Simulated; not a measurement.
CH₆O₃Si₂ (`O=CO[SiH2][SiH2]O`) at its PBE0-D4/def2-TZVP geometry, where that method's forces vanish. Total charge 0; spin multiplicity 1.

```xyz
12

O    -1.2175   -0.7387   -1.2726
C    -0.3362   -1.5601   -1.3020
O     0.8759   -1.3879   -0.8201
Si    1.3144    0.1218   -0.1215
Si   -0.3473    0.9315    1.3318
O    -1.6295    1.5265    0.4964
H    -0.4625   -2.5583   -1.7431
H     2.5958   -0.2168    0.5447
H     1.5803    1.0455   -1.2550
H    -0.7162   -0.1786    2.2579
H     0.2179    2.0461    2.1348
H    -1.8751    0.9691   -0.2513
```

Question: What forces (eV/Å) does ωB97M-V/def2-TZVPP give on these atoms in the Gaussian-basis code of the program? (Best estimate.)

Answer: the program gave:
```
O1  -0.065  0.128  0.033
C2  -0.115 -0.304 -0.161
O3   0.177  0.003  0.072
Si4  0.123  0.165  0.037
Si5  0.145 -0.050  0.195
O6  -0.052 -0.026 -0.091
H7  -0.007  0.103  0.040
H8  -0.144  0.043 -0.074
H9  -0.032 -0.100  0.123
H10  0.045  0.118 -0.109
H11 -0.059 -0.131 -0.094
H12 -0.016  0.051  0.029
```

Wall times of runs on this molecule (12 atoms): PBE0-D4/def2-TZVPP single point, 2.1 s; wB97M-V/def2-TZVPP single point, 2.9 s; PBE0-D4/def2-TZVP relaxation, 20 s. They ran on one NVIDIA H100 GPU, with 2 threads of AMD EPYC 7R13. The hosts and some GPUs were shared with other jobs. The program was a development build.
